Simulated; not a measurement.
Species: the californium ion Cf82+. Configuration: [Ne] 3s2 3p4 (the NIST ground configuration). All-electron calculation, non-relativistic Kohn-Sham, LB94 model potential, spin-polarised, spherical densities, point nucleus; open shells are filled with parallel spins first (spin-orbit coupling, left out, can overturn this in heavy ions); relativity is left out, which matters for an element this heavy. Program: a radial shooting solver on a logarithmic mesh with Libxc functionals.

Normalised radial functions P(r) = r R(r), r in bohr:

r,2p down
0.0007122,0.0088
0.0009808,0.0165
0.001362,0.0313
0.00189,0.0588
0.002603,0.1076
0.003613,0.1975
0.005016,0.3554
0.006908,0.6147
0.009589,1.0400
0.01331,1.6740
0.01833,2.4931
0.02545,3.4176
0.03533,4.1203
0.04865,4.1750
0.06753,3.3350
0.09375,1.9103
0.1291,0.7139
0.1792,0.1402
0.2488,0.0116
0.3426,0.0003
0.4756,0.0000

2p down: eigenvalue -26996 eV, 0 radial nodes, <r> = 0.0536 bohr, 90 % of the charge inside 0.0861 bohr.

The run behind this took 0.11 s (wall time) on one thread (processor not recorded).
